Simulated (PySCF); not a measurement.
## Frontier orbitals and the lowest excitations

C5H12BP.
Z-matrix (Å and degrees, GFN2-xTB geometry), rows numbered from 1:
```
B 
P   1  1.9526
C   2  1.8324  1  127.09
C   3  1.3245  2  121.59  1  -109.45
C   3  1.4953  2  113.75  1    65.90
C   2  1.8219  1  123.71  3  -155.14
C   6  1.5240  2   65.40  1  -105.13
H   1  1.1885  2  105.18  3   -59.96
H   1  1.1900  2  101.71  3  -179.50
H   1  1.1873  2  105.49  3    60.57
H   4  1.0788  3  121.79  2   177.55
H   4  1.0777  3  121.90  2    -2.48
H   5  1.0904  3  109.42  2   -58.32
H   5  1.0904  3  110.37  2    59.67
H   5  1.0879  3  111.34  2  -178.98
H   6  1.0819  2  116.36  7   109.07
H   6  1.0810  2  119.36  7  -108.57
H   7  1.0819  2  116.89  6  -109.08
H   7  1.0818  2  119.01  6   108.31
```

Computed with TDDFT wB97X-D/def2-SVPD, vertical, gas phase, core orbitals frozen in the response in PySCF.

Frontier orbitals with the atoms that hold most of them (Löwdin shares over 4%, at most four atoms; ? is withheld):

```tsv
orbital	ε (eV)	atoms
HOMO-3	-10.60	P2 18%, C3 18%, B1 16%, C4 13%
HOMO-2	-10.27	B1 37%, H9 24%, H10 10%, H8 8%
HOMO-1	-9.78	?
HOMO	-9.57	?
LUMO	1.06	C4 33%, C3 30%, P2 8%, H11 6%
LUMO+1	1.97	P2 16%, C6 15%, C4 13%, B1 12%
LUMO+2	2.08	C5 15%, C7 12%, P2 12%, B1 10%
```

(1) Which atoms hold the HOMO-1, and with what shares?

(2) Give the leading atoms of the HOMO.

(3) How does S1 compare with the orbital gap of 10.64 eV?

(4) Give energy, strength and leading configuration of S1 and S2, and follow the Löwdin shares of the leading atoms from the occupied to the empty orbital.

Answers

(1) B1 (bonded to P and 3 H) 18%; C4 (bonded to C and 2 H) 16%; C3 (bonded to 2 C and P) 15%; P2 (bonded to B and 3 C) 12%. By element: carbon 32% or more, boron 18%, phosphorus 12%.

(2) B1 (bonded to P and 3 H) 17%; C7 (bonded to C, P and 2 H) 16%; P2 (bonded to B and 3 C) 15%; H10 (bonded to B) 11%.

(3) S1 is at 6.53 eV (f = 0.045), 4.11 eV below the gap, made of HOMO→LUMO (83%). 

(4) 
- S1 (6.53 eV, f 0.045), HOMO→LUMO (83%): B1 17% → at most 7%, C7 16% → at most 7%, C4 at most 11% → 33%, C3 at most 11% → 30%
- S2 (6.78 eV, f 0.248), HOMO-1→LUMO (75%): B1 18% → at most 7%, C4 16% → 33%, C3 15% → 30%

One conformer stands for the species.

Cost: the TDDFT wB97X-D/def2-SVPD run behind this (19 atoms in its input) took 2.6 min of wall time on one thread (processor not recorded).
